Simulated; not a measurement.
Input file for Al(F)2(OH)(SH2) (AlF2H3OS), SMILES S.[F][Al]([OH])[F] (of its parts, which are bonded in the computed structure), neutral, multiplicity 1, PBE-D3(BJ)/def2-SVP.

Input:
```yaml
crystal:
  periodic: [false, false, false]
  atoms:
    - {symbol: Al, position_ang: [0.49933862, 0.35090356, -0.22419832]}
    - {symbol: F, position_ang: [0.06704863, 1.73236528, 0.60964497]}
    - {symbol: F, position_ang: [1.95293159, -0.33278504, 0.21470065]}
    - {symbol: O, position_ang: [-0.10059025, 0.12912575, -1.80977587]}
    - {symbol: H, position_ang: [0.41092487, 0.25721189, -2.60928449]}
    - {symbol: S, position_ang: [-1.27950452, -1.08946724, 0.73920737]}
    - {symbol: H, position_ang: [-1.93308164, -0.01212132, 1.23192048]}
    - {symbol: H, position_ang: [-1.87227318, -1.00458891, -0.47627910]}
basis:
  gaussian:
    orbitals: def2-SVP
hamiltonian:
  xc: pbe
  dispersion: d3bj
relax: {f_tol: 0.002, max_steps: 200}
```

Program output:

```
WARN dft: RAYON_NUM_THREADS=1 ignored (pool sized by the plan → 1); use --threads N
Functional definition: PBE
integrals: 0.04 GiB planned
1011 factors; their error is unknown
mean field: 0.22 GiB planned
mean field evaluation 1: about -24930.7897 eV, gradient 7.7e1 eV
mean field evaluation 2: about -24807.5188 eV, gradient 2.1e2 eV
mean field evaluation 4: about -24939.9087 eV, gradient 2.1e1 eV
mean field evaluation 8: about -24940.6536 eV, gradient 1.1e-1 eV
mean field evaluation 16: about -24940.5991 eV, gradient 2.1e-4 eV
mean field -24940.59908711 eV, -916.5501111059 hartree, gradient 4.3e-5 eV, S^2 0.000000; 0 other end points of the search recorded, 0 dependent functions left out
the calculation of the forces begins
reference -24940.59912693 eV, -916.5501125696 hartree; 29, 29 occupied and 64, 64 virtual orbitals, 1011 factors
relax step   1: F+E_penalty+E_count = -24940.75182802 eV  Δ(F+E_penalty+E_count) = +0.000e0 eV  max|allowed force component| = 4.725e-1 eV/Å  Δτ_max = 0.0000 Å  (28 SCF iters, accepted)
these checks for a lower state are left out or cut short: starts, cluster_reference, orbital_swaps, neighbouring_geometries, increment
integrals: 0.04 GiB planned
1011 factors; their error is unknown
mean field: 0.22 GiB planned
mean field -24940.61447129 eV, -916.5506764641 hartree, gradient 2.4e-5 eV, S^2 0.000000; 0 other end points of the search recorded, 0 dependent functions left out
the calculation of the forces begins
reference -24940.61451100 eV, -916.5506779234 hartree; 29, 29 occupied and 64, 64 virtual orbitals, 1011 factors
relax step   2: F+E_penalty+E_count = -24940.76716855 eV  Δ(F+E_penalty+E_count) = -1.534e-2 eV  max|allowed force component| = 2.216e-1 eV/Å  Δτ_max = 0.0503 Å  (27 SCF iters, accepted)
these checks for a lower state are left out or cut short: starts, cluster_reference, orbital_swaps, neighbouring_geometries, increment
integrals: 0.04 GiB planned
1011 factors; their error is unknown
mean field: 0.22 GiB planned
mean field evaluation 32: about -24940.6176 eV, gradient 2.4e-5 eV
mean field -24940.61760263 eV, -916.5507915390 hartree, gradient 2.4e-5 eV, S^2 0.000000; 0 other end points of the search recorded, 0 dependent functions left out
the calculation of the forces begins
reference -24940.61764222 eV, -916.5507929936 hartree; 29, 29 occupied and 64, 64 virtual orbitals, 1011 factors
relax step   3: F+E_penalty+E_count = -24940.77017768 eV  Δ(F+E_penalty+E_count) = -3.009e-3 eV  max|allowed force component| = 2.059e-1 eV/Å  Δτ_max = 0.0705 Å  (28 SCF iters, accepted)
these checks for a lower state are left out or cut short: starts, cluster_reference, orbital_swaps, neighbouring_geometries, increment
integrals: 0.04 GiB planned
1011 factors; their error is unknown
mean field: 0.22 GiB planned
mean field -24940.62040870 eV, -916.5508946600 hartree, gradient 1.9e-5 eV, S^2 0.000000; 0 other end points of the search recorded, 0 dependent functions left out
the calculation of the forces begins
reference -24940.62044826 eV, -916.5508961140 hartree; 29, 29 occupied and 64, 64 virtual orbitals, 1011 factors
relax step   4: F+E_penalty+E_count = -24940.77306179 eV  Δ(F+E_penalty+E_count) = -2.884e-3 eV  max|allowed force component| = 7.429e-2 eV/Å  Δτ_max = 0.0332 Å  (26 SCF iters, accepted)
these checks for a lower state are left out or cut short: starts, cluster_reference, orbital_swaps, neighbouring_geometries, increment
integrals: 0.04 GiB planned
1011 factors; their error is unknown
mean field: 0.22 GiB planned
mean field -24940.62065404 eV, -916.5509036763 hartree, gradient 1.9e-5 eV, S^2 0.000000; 0 other end points of the search recorded, 0 dependent functions left out
the calculation of the forces begins
reference -24940.62069360 eV, -916.5509051301 hartree; 29, 29 occupied and 64, 64 virtual orbitals, 1011 factors
relax step   5: F+E_penalty+E_count = -24940.77350607 eV  Δ(F+E_penalty+E_count) = -4.443e-4 eV  max|allowed force component| = 4.052e-2 eV/Å  Δτ_max = 0.0086 Å  (28 SCF iters, accepted)
these checks for a lower state are left out or cut short: starts, cluster_reference, orbital_swaps, neighbouring_geometries, increment
integrals: 0.04 GiB planned
1011 factors; their error is unknown
mean field: 0.22 GiB planned
mean field -24940.62145715 eV, -916.5509331898 hartree, gradient 2.0e-5 eV, S^2 0.000000; 0 other end points of the search recorded, 0 dependent functions left out
the calculation of the forces begins
reference -24940.62149674 eV, -916.5509346446 hartree; 29, 29 occupied and 64, 64 virtual orbitals, 1011 factors
relax step   6: F+E_penalty+E_count = -24940.77447890 eV  Δ(F+E_penalty+E_count) = -9.728e-4 eV  max|allowed force component| = 2.292e-2 eV/Å  Δτ_max = 0.0396 Å  (25 SCF iters, accepted)
these checks for a lower state are left out or cut short: starts, cluster_reference, orbital_swaps, neighbouring_geometries, increment
integrals: 0.04 GiB planned
1011 factors; their error is unknown
mean field: 0.22 GiB planned
mean field -24940.62175998 eV, -916.5509443186 hartree, gradient 2.4e-5 eV, S^2 0.000000; 0 other end points of the search recorded, 0 dependent functions left out
the calculation of the forces begins
reference -24940.62179961 eV, -916.5509457752 hartree; 29, 29 occupied and 64, 64 virtual orbitals, 1011 factors
relax step   7: F+E_penalty+E_count = -24940.77482790 eV  Δ(F+E_penalty+E_count) = -3.490e-4 eV  max|allowed force component| = 9.853e-3 eV/Å  Δτ_max = 0.0189 Å  (27 SCF iters, accepted)
these checks for a lower state are left out or cut short: starts, cluster_reference, orbital_swaps, neighbouring_geometries, increment
integrals: 0.04 GiB planned
1011 factors; their error is unknown
mean field: 0.22 GiB planned
mean field evaluation 64: about -24940.6219 eV, gradient 2.4e-5 eV
mean field -24940.62187246 eV, -916.5509484522 hartree, gradient 2.0e-5 eV, S^2 0.000000; 0 other end points of the search recorded, 0 dependent functions left out
the calculation of the forces begins
reference -24940.62191214 eV, -916.5509499105 hartree; 29, 29 occupied and 64, 64 virtual orbitals, 1011 factors
relax step   8: F+E_penalty+E_count = -24940.77499866 eV  Δ(F+E_penalty+E_count) = -1.708e-4 eV  max|allowed force component| = 1.713e-2 eV/Å  Δτ_max = 0.0240 Å  (27 SCF iters, accepted)
these checks for a lower state are left out or cut short: starts, cluster_reference, orbital_swaps, neighbouring_geometries, increment
integrals: 0.04 GiB planned
1011 factors; their error is unknown
mean field: 0.22 GiB planned
mean field -24940.62190575 eV, -916.5509496755 hartree, gradient 2.5e-5 eV, S^2 0.000000; 0 other end points of the search recorded, 0 dependent functions left out
the calculation of the forces begins
reference -24940.62194544 eV, -916.5509511342 hartree; 29, 29 occupied and 64, 64 virtual orbitals, 1011 factors
relax step   9: F+E_penalty+E_count = -24940.77506809 eV  Δ(F+E_penalty+E_count) = -6.943e-5 eV  max|allowed force component| = 1.127e-2 eV/Å  Δτ_max = 0.0122 Å  (27 SCF iters, accepted)
these checks for a lower state are left out or cut short: starts, cluster_reference, orbital_swaps, neighbouring_geometries, increment
integrals: 0.04 GiB planned
1011 factors; their error is unknown
mean field: 0.22 GiB planned
mean field -24940.62188915 eV, -916.5509490656 hartree, gradient 1.9e-5 eV, S^2 0.000000; 0 other end points of the search recorded, 0 dependent functions left out
the calculation of the forces begins
reference -24940.62192884 eV, -916.5509505241 hartree; 29, 29 occupied and 64, 64 virtual orbitals, 1011 factors
relax step  10: F+E_penalty+E_count = -24940.77509449 eV  Δ(F+E_penalty+E_count) = -2.640e-5 eV  max|allowed force component| = 1.045e-2 eV/Å  Δτ_max = 0.0214 Å  (27 SCF iters, accepted)
these checks for a lower state are left out or cut short: starts, cluster_reference, orbital_swaps, neighbouring_geometries, increment
integrals: 0.04 GiB planned
1011 factors; their error is unknown
mean field: 0.22 GiB planned
mean field -24940.62186791 eV, -916.5509482848 hartree, gradient 2.7e-5 eV, S^2 0.000000; 0 other end points of the search recorded, 0 dependent functions left out
the calculation of the forces begins
reference -24940.62190759 eV, -916.5509497432 hartree; 29, 29 occupied and 64, 64 virtual orbitals, 1011 factors
relax step  11: F+E_penalty+E_count = -24940.77514531 eV  Δ(F+E_penalty+E_count) = -5.081e-5 eV  max|allowed force component| = 2.609e-2 eV/Å  Δτ_max = 0.0065 Å  (28 SCF iters, accepted)
these checks for a lower state are left out or cut short: starts, cluster_reference, orbital_swaps, neighbouring_geometries, increment
integrals: 0.04 GiB planned
1011 factors; their error is unknown
mean field: 0.22 GiB planned
mean field -24940.62191090 eV, -916.5509498650 hartree, gradient 2.2e-5 eV, S^2 0.000000; 0 other end points of the search recorded, 0 dependent functions left out
the calculation of the forces begins
reference -24940.62195059 eV, -916.5509513233 hartree; 29, 29 occupied and 64, 64 virtual orbitals, 1011 factors
relax step  12: F+E_penalty+E_count = -24940.77516850 eV  Δ(F+E_penalty+E_count) = -2.320e-5 eV  max|allowed force component| = 5.650e-3 eV/Å  Δτ_max = 0.0054 Å  (22 SCF iters, accepted)
these checks for a lower state are left out or cut short: starts, cluster_reference, orbital_swaps, neighbouring_geometries, increment
integrals: 0.04 GiB planned
1011 factors; their error is unknown
mean field: 0.22 GiB planned
mean field evaluation 96: about -24940.6758 eV, gradient 4.4e-4 eV
mean field -24940.62191635 eV, -916.5509500653 hartree, gradient 2.5e-5 eV, S^2 0.000000; 0 other end points of the search recorded, 0 dependent functions left out
the calculation of the forces begins
reference -24940.62195604 eV, -916.5509515238 hartree; 29, 29 occupied and 64, 64 virtual orbitals, 1011 factors
relax step  13: F+E_penalty+E_count = -24940.77517656 eV  Δ(F+E_penalty+E_count) = -8.056e-6 eV  max|allowed force component| = 4.645e-3 eV/Å  Δτ_max = 0.0049 Å  (27 SCF iters, accepted)
these checks for a lower state are left out or cut short: starts, cluster_reference, orbital_swaps, neighbouring_geometries, increment
integrals: 0.04 GiB planned
1011 factors; their error is unknown
mean field: 0.22 GiB planned
mean field -24940.62192112 eV, -916.5509502405 hartree, gradient 9.6e-6 eV, S^2 0.000000; 0 other end points of the search recorded, 0 dependent functions left out
the calculation of the forces begins
reference -24940.62196081 eV, -916.5509516990 hartree; 29, 29 occupied and 64, 64 virtual orbitals, 1011 factors
relax step  14: F+E_penalty+E_count = -24940.77517943 eV  Δ(F+E_penalty+E_count) = -2.870e-6 eV  max|allowed force component| = 2.733e-3 eV/Å  Δτ_max = 0.0024 Å  (22 SCF iters, accepted)
these checks for a lower state are left out or cut short: starts, cluster_reference, orbital_swaps, neighbouring_geometries, increment
integrals: 0.04 GiB planned
1011 factors; their error is unknown
mean field: 0.22 GiB planned
mean field -24940.62191125 eV, -916.5509498778 hartree, gradient 7.7e-5 eV, S^2 0.000000; 0 other end points of the search recorded, 0 dependent functions left out
the calculation of the forces begins
reference -24940.62195094 eV, -916.5509513362 hartree; 29, 29 occupied and 64, 64 virtual orbitals, 1011 factors
relax step  15: F+E_penalty+E_count = -24940.77518134 eV  Δ(F+E_penalty+E_count) = -1.909e-6 eV  max|allowed force component| = 1.936e-3 eV/Å  Δτ_max = 0.0012 Å  (19 SCF iters, accepted)
integrals: 0.04 GiB planned
1011 factors; their error is unknown
mean field: 0.22 GiB planned
mean field evaluation 128: about -24940.6219 eV, gradient 2.1e-4 eV
mean field -24940.62191125 eV, -916.5509498778 hartree, gradient 7.7e-5 eV, S^2 0.000000; 1 other end points of the search recorded, 0 dependent functions left out
the calculation of the forces begins
reference -24940.62195094 eV, -916.5509513362 hartree; 29, 29 occupied and 64, 64 virtual orbitals, 1011 factors
Total energy: -24940.77522102 eV, -916.5565839080 hartree
Atom 0 at     0.512329     0.336910    -0.182421 Å, force     0.001936    -0.000909     0.000495 eV/Å
Atom 1 at     0.131181     1.772584     0.609731 Å, force    -0.000338     0.000699     0.000389 eV/Å
Atom 2 at     1.985316    -0.361445     0.219161 Å, force     0.000519     0.000333     0.000400 eV/Å
Atom 3 at    -0.170022     0.056298    -1.751267 Å, force    -0.000754     0.000155    -0.001634 eV/Å
Atom 4 at     0.277453     0.306154    -2.573997 Å, force    -0.000477    -0.000270     0.000516 eV/Å
Atom 5 at    -1.302243    -1.096368     0.770620 Å, force     0.000026    -0.000172     0.000255 eV/Å
Atom 6 at    -2.002560     0.018840     1.128631 Å, force    -0.000422     0.000004    -0.000044 eV/Å
Atom 7 at    -1.686660    -1.002330    -0.544522 Å, force    -0.000490     0.000161    -0.000377 eV/Å
Dipole moment:    -0.667896    -0.260662    -0.188419 e Å
```

The run converged.

Cost: very roughly 60 core-seconds.
